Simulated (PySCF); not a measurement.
C₆H₁₇N₂Si (SMILES [CH2]N(C)[Si](C)(C)N(C)C), doublet, at a GFN2-xTB geometry. Base run: PySCF with DF-HF/3-21G.

Input for PySCF:
```python
from pyscf import gto, scf

mol = gto.M(
    atom='''
C     1.998874   -0.612181    1.371393
N     1.482944   -0.382192    0.114880
C     2.049960   -1.199986   -0.929442
Si    0.027150    0.543950   -0.151007
C     0.048209    2.019638    1.064060
C     0.010460    1.179195   -1.942587
N    -1.336118   -0.514183    0.042411
C    -1.386370   -1.455335    1.137988
C    -2.651899   -0.186202   -0.453825
H     2.956650   -1.091631    1.442111
H     1.667741    0.021833    2.166945
H     3.140055   -1.122520   -0.914653
H     1.684828   -0.870414   -1.896903
H     1.781555   -2.252261   -0.795181
H    -0.161496    1.695789    2.079070
H    -0.713201    2.746562    0.796383
H     1.003764    2.534148    1.073834
H     0.989816    1.536129   -2.242335
H    -0.676935    2.011920   -2.042850
H    -0.298899    0.413596   -2.645921
H    -1.955526   -1.058880    1.987596
H    -1.867220   -2.381350    0.809435
H    -0.376802   -1.679542    1.472051
H    -2.566221    0.487918   -1.300149
H    -3.163202   -1.097263   -0.777771
H    -3.268188    0.294528    0.315869
''',
    basis='3-21g',
    charge=0,
    spin=1,
    verbose=4,
)

mf = scf.UHF(mol)
mf = mf.density_fit(auxbasis='def2-universal-jkfit')
mf.kernel()
```

Variants of this job, named by their change:

```json
[
 {"change": "base", "ΔE vs base (kcal/mol)": "0.000", "<S^2>": "0.760", "SCF cycles": "13", "dipole (D)": "0.48"},
 {"change": "reference = restricted open-shell", "ΔE vs base (kcal/mol)": "2.03", "<S^2>": "0.750", "SCF cycles": "10", "dipole (D)": "0.46"},
 {"change": "charge = 1; multiplicity = 3", "ΔE vs base (kcal/mol)": "153.7", "<S^2>": "2.024", "SCF cycles": "14", "dipole (D)": "-"},
 {"change": "charge = 0; multiplicity = 4", "ΔE vs base (kcal/mol)": "168.0", "<S^2>": "3.775", "SCF cycles": "21", "dipole (D)": "3.91"},
 {"change": "charge = 1; multiplicity = 1", "ΔE vs base (kcal/mol)": "128.3", "<S^2>": "0.000", "SCF cycles": "11", "dipole (D)": "-"},
 {"change": "charge = -1; multiplicity = 1", "ΔE vs base (kcal/mol)": "86.3", "<S^2>": "0.000", "SCF cycles": "12", "dipole (D)": "-"},
 {"change": "charge = 0; multiplicity = 6", "ΔE vs base (kcal/mol)": "360.9", "<S^2>": "8.785", "SCF cycles": "23", "dipole (D)": "4.67"},
 {"change": "charge = 2; multiplicity = 2", "ΔE vs base (kcal/mol)": "373.2", "<S^2>": "0.766", "SCF cycles": "20", "dipole (D)": "-"}
]
```

Open shells are given as the SCF converged; they aren't shown to be the lowest states, and a large step between rows can be another state.

All states are at the same geometry, so the differences are vertical. Another spin state of an ion may lie lower. Anions depend strongly on diffuse functions, and one that lies above the neutral species isn't bound at this level. A row whose <S^2> is well above S(S+1) is a mixture of spin states.
